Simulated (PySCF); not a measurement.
Species: C6H7NO.
Structure used (GFN2-xTB), in Å, numbered top down from 1:
```
atom  x, y, z in Å
C1     2.6439    0.4514   -0.7707
N2     1.5950    0.9293   -0.2663
C3     0.4427    0.2074   -0.0518
C4     0.4400   -1.0390    0.4372
O5    -0.6695   -1.7256    0.8315
C6    -1.8481   -1.0430    0.7656
C7    -1.9892    0.1884    0.2995
C8    -0.8418    0.9722   -0.2671
H9     3.5096    1.0928   -0.8413
H10    2.7412   -0.5669   -1.1556
H11    1.3441   -1.5917    0.6461
H12   -2.6574   -1.6341    1.1662
H13   -2.9572    0.6610    0.3181
H14   -0.9931    1.1493   -1.3401
H15   -0.7645    1.9566    0.2071
```

Computed with PBE0/def2-SVPD in PySCF (dipole) on a GFN2-xTB geometry, gas phase.

Take the most abundant isotopes and a rigid rotor. The values belong to one conformer with, in the numbering `[CH2:1]=[N:2][C:3]1=[CH:4][O:5][CH:6]=[CH:7][CH2:8]1`, C1–N2–C3–C4 42°.

Question: Give the principal moments of inertia and the rotational constants in cm⁻¹.

Answer: Ia = 103.12, Ib = 313.51, Ic = 408.40 u·Å²; 505379 MHz·u·Å²/I gives 4901, 1612 and 1237 MHz, that is A = 0.16347, B = 0.05377, C = 0.04128 cm⁻¹.

Question: What kind of rotor is it?

Answer: An asymmetric top; Ray's κ = -0.796.

Question: Is it planar, by Δ = Ic − Ia − Ib?

Answer: Not planar: Δ = Ic − Ia − Ib = -8.24 u·Å². For a rigid frame Δ = −2 Σ m c², so Σ m c² = 4.12 u·Å² lies off the ab plane: 2.45 from hydrogen and 1.67 from heavier atoms. The atom farthest from that plane is 1.05 Å away.

Question: Give the other two planar moments, Paa and Pbb, and the rms extents of the mass along the axes.

Answer: Paa = Σ m a² = (Ib + Ic − Ia)/2 = 309.39 and Pbb = Σ m b² = (Ia + Ic − Ib)/2 = 99.01 u·Å². With the mass M = 109.05 u, the rms extents √(P/M) along a, b and c are 1.68, 0.95, 0.19 Å.

Question: List the rotational levels J(Ka,Kc) to J = 2 (MHz).

Answer: Above 0(0,0):
J = 1: 1(0,1) 2849, 1(1,1) 6138, 1(1,0) 6513
J = 2: 2(0,2) 8518, 2(1,2) 11463, 2(1,1) 12586, 2(2,1) 22452, 2(2,0) 22482

Question: Predict some low-J microwave lines.

Answer: The dipole components are |μa| = 0.27 D, |μb| = 0.20 D, |μc| = 0.72 D. Intensities carry the squares of the components, which stand as 0.14 : 0.08 : 1.00 (a : b : c). Some of the stronger lines:

```csv
type,branch,"J(Ka,Kc)",MHz,lower level (cm⁻¹)
a,Q,"1(1,0) ← 1(1,1)",375,0.205
a,Q,"2(1,1) ← 2(1,2)",1124,0.382
c,Q,"4(1,4) ← 4(0,4)",1970,0.936
c,Q,"3(1,3) ← 3(0,3)",2484,0.565
a,R,"1(0,1) ← 0(0,0)",2849,0.000
c,Q,"2(1,2) ← 2(0,2)",2944,0.284
c,Q,"1(1,1) ← 1(0,1)",3289,0.095
a,Q,"4(1,3) ← 4(1,4)",3735,1.001
a,R,"2(0,2) ← 1(0,1)",5669,0.095
c,R,"1(1,0) ← 0(0,0)",6513,0.000
a,R,"3(1,3) ← 2(1,2)",7968,0.382
c,Q,"2(2,1) ← 2(1,1)",9866,0.420
a,R,"4(1,3) ← 3(1,2)",12082,0.723
c,R,"3(1,2) ← 2(0,2)",13158,0.284
c,Q,"3(3,1) ← 3(2,1)",17248,1.039
c,R,"3(2,1) ← 2(1,1)",18564,0.420
c,R,"3(2,2) ← 2(1,2)",19538,0.382
c,Q,"4(4,1) ← 4(3,1)",24270,1.997
c,R,"4(3,1) ← 3(2,1)",28713,1.039
c,R,"4(3,2) ← 3(2,2)",28852,1.034
c,R,"4(4,1) ← 3(3,1)",35735,1.614
```

Question: Estimate the classical rotational partition function at 10 K, 50 K and 200 K.

Answer: Point group C1, symmetry number σ = 1; q = (√π/σ)·√((kT/h)³/(ABC)), k/h = 20836.6 MHz/K: 1710 at 10 K, 19100 at 50 K, 153000 at 200 K.

No frequency check. Constants of a rigid frame at the computed geometry: no zero-point averaging, no centrifugal distortion. Quadrupole hyperfine structure (14N) is left out.

Timing: the TDDFT PBE0/def2-SVPD run behind this (15 atoms in its input) needed 31 s on one thread of Intel Xeon Platinum 8375C, with a peak memory of 0.85 GiB. The host was shared with other jobs.
